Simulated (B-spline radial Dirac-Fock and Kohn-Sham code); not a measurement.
Subshell cross sections of Mt⁷⁺, photon energy 165 eV

System: the Mt⁷⁺ ion, configuration 1s2 2s2 2p6 3s2 3p6 3d10 4s2 4p6 4d10 4f14 5s2 5p6 5d10 5f14 6s2 6p6 6d2 (predicted ground configuration).

Method: the independent-particle Dirac-Slater model, thresholds from Dirac-Fock. Computed with a radial atomic solver. The asymmetry parameter β is from the dipole term alone. Kinetic energies are from the vacuum level. Open shells are spread statistically over j, without multiplet splitting.

The last column is dσ/dΩ = σ/(4π) · [1 − (β/2) P₂(cos θ)] at θ = 0° from the beam of unpolarised light.

```
  subshell  electrons  binding (eV)  kinetic (eV)  σ (kb)      β  dσ/dΩ (kb/sr)
O6 (5f5/2)          6         152.6         12.44    8400   0.30            569
O7 (5f7/2)          8         147.7         17.28       ?      ?              ?
P3 (6p3/2)          4         138.5         26.51     220  -0.07           18.1
P4 (6d3/2)        0.8         93.89         71.11    27.0   1.76          0.261
P5 (6d5/2)        1.2         90.69         74.31    33.8   1.46          0.725
```

**Question.** What are σ and β for O7 (5f7/2)?

**Answer.** σ = 9620 kb, the largest of all subshells and 53 % of the total, and β = 0.32, which gives dσ/dΩ = 645 kb/sr.

At such low photon energies correlation between channels can change these cross sections by tens of per cent.

Run: 11 s of CPU time on 1 thread of Neoverse-N1 (shared host), peak memory 0.44 GiB.
